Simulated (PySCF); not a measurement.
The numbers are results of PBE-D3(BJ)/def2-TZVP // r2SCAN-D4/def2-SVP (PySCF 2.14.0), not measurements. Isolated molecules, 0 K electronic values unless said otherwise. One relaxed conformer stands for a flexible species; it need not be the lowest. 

Reference species: [Hf(OCH3)3(F)] (neutral, multiplicity 1).

The charge on the central atom (Mulliken) comes out as 1.33 e. The coordination number is 4.

Changed species: [Hf(OCH3)3(Cl)] (Y = Cl; the reference has Y = F).

Task: Predict the effect on the charge on the central atom (Mulliken) and coordination number.

Result: the charge on the central atom (Mulliken) falls by 0.10 e, to 1.23 e; the coordination number hardly moves.
